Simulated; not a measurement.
Harmonic frequencies (cm⁻¹) at PBE0-D4/def2-TZVP from the program: 74, 98, 245, 260, 364, 482, 604, 686, 723, 824, 861, 940, 1071, 1244, 1318, 1462, 2265, 2275, 2334, 3052, 3108.

Each molecule was computed in one conformer, which needn't be the lowest.

(1) Which molecule is it?
A. `C[SiH]1N=C1F`
B. `C[SiH](F)C#N`
C. `N#C[SiH2]CF`
D. `FC1=C([SiH3])N1`

Answers

(1) C.

Wall times of runs on species here: PBE0-D4/def2-TZVP vibrational analysis (4 runs), 2.8 to 3.3 min each. They ran on 2 threads of Arm Neoverse V1 or Arm Neoverse V2 (where recorded). Some shared hosts; development build.
